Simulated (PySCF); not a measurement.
# Computed properties of Sn(H)(NMe2) (C2H7NSn), SMILES C[N]([SnH])C

Sn(H)(NMe2) (C2H7NSn), SMILES C[N](C)[SnH] (connectivity only; charge and spin as stated), neutral, multiplicity 1. Geometry optimised at B3LYP-D3(BJ)/def2-SVP. The structure was generated by enumeration; whether it is a known compound was not checked. The def2 effective core potentials stand for the cores of Sn; spin–orbit coupling is left out. Other conformers were not sampled. All values are computed for the isolated molecule unless a solvent is named; none is compared with measurement here.

**Structure.** The optimised structure has Cs symmetry. All 27 harmonic modes at B3LYP-D3(BJ)/def2-SVP (PySCF) are real, so it is a minimum. With heavy atoms numbered as in [SnH:1][N:3]([CH3:4])[CH3:5], the shortest bond between them is N3–C5 at 1.448 Å and the longest Sn1–N3 at 2.065 Å.

**Vibrations.** The strongest infrared lines (harmonic, unscaled, degenerate partners summed) lie at 1650 cm⁻¹ (459 km/mol, H 99 %), 2959 cm⁻¹ (193 km/mol, H 97 %), 990 cm⁻¹ (92 km/mol, C 43 %, H 30 %, N 28 %). The softest mode is at 191 cm⁻¹ and the zero-point energy is 54.5 kcal/mol.

**Electronic structure.** ωB97X/def2-TZVP (PySCF) places the frontier levels at -8.59 and -0.27 eV, a gap of 8.32 eV, and gives a dipole moment of 0.71 D and a mean polarisability of 79.3 bohr³. PBE/def2-TZVP (PySCF) at the same geometry gives -5.29 and -2.67 eV, so its gap is 5.70 eV narrower. An orbital gap is neither the optical nor the fundamental gap.

**Excitations.** TDDFT-PBE0/def2-SVPD (PySCF) has S1 at 3.27 eV (379 nm, f = 0.021, weak); the most intense of the 10 singlets computed lies at 5.95 eV (f = 0.19). T1 (TDA) is at 2.35 eV. TDDFT-PBE/def2-SVPD (PySCF) puts S1 at 3.16 eV. No vertical singlet excitation falls in the visible range (under 3.1 eV).
